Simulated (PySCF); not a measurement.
# Structure revision by computed shifts

A compound C6H6O2 gives the data below (simulated from a calculation) and was assigned the structure `O=CC1=COC=CC1`.

$^{13}$C{$^{1}$H} NMR (computed): δ 195.5 (C), 153.1 (CH), 147.6 (CH), 133.1 (C), 117.2 (CH), 31.0 (CH3).

$^{1}$H NMR (600 MHz, computed): δ 8.27 (m, 1H), 7.46 (m, 1H), 6.86 (m, 1H), 2.50 (s, 3H).

Computational details: GFN2-xTB geometry, NMR shieldings at PBE0/pcSseg-1/GIAO, in PySCF (non-relativistic, gas phase, one averaged value for each set of equivalent atoms, one computed conformer).

References, each an isolated molecule treated in the same way: $^{1}$H, $^{13}$C vs TMS.

(1) Compare with the shifts computed for the proposed structure, pairing carbons in order of shift.

(2) Which isomer fits?

Results:

(1) Mapped SMILES: `[O:1]=[CH:2][C:3]1=[CH:4][O:5][CH:6]=[CH:7][CH2:8]1` (H(Xn): hydrogen on atom n).

```
atom  computed for proposal  given list  difference
  C2                  192.7       195.5        -2.8
  C4                  166.2       153.1       +13.1
  C6                  146.5       147.6        -1.1
  C3                  121.8       133.1       -11.3
  C7                  114.0       117.2        -3.2
  C8                   22.2        31.0        -8.8
```

The rms difference is 8.1 ppm and the largest +13.1 ppm at C4 (alkene carbon bearing oxygen). The carbon types in order of shift don't match either: CH, CH, CH, C, CH, CH2 for the proposal against C, CH, CH, C, CH, CH3 in the data. The proposal doesn't fit.

(2) SMILES CC(=O)c1ccoc1.

Carbon types of the structure: 2 × C, 3 × CH, 1 × CH3, which accounts for all hydrogens. δC 195.5: ketone carbonyl carbon; the double bond to the heteroatom, with no lone-pair donor beside it, deshields it most. δC 153.1, 147.6: aromatic CH next to the ring oxygen. δC 133.1: substituted aromatic carbon. δC 117.2: aromatic CH.

Other isomers checked: Cc1cccc(=O)o1 (rms 12.6 ppm); CC(=O)OC=C1C=C1 (rms 14.7 ppm).

This is the structure that produced the data.

Shifts are as computed. Against solution values, carbons near 30 ppm lie about +3 ppm off and those near 130 ppm about +5 ppm. Of 1211 compounds with measured shifts, 218 miss one by over three times the rms of a fit or turn the order of signals round; such compounds aren't used in these exercises. Multiplicities follow the n + 1 count of equivalent neighbours, as no J values were calculated; m marks all less simple cases, F and P coupling included.

Timing: 4 timed runs behind this (PBE0/pcSseg-1 NMR shielding; inputs of 14 atoms) took 18 to 80 s of wall time each, on one thread of Arm Neoverse V1 or Intel Xeon at 2.5 GHz (where recorded). Some hosts were shared with other jobs, which can slow a run.
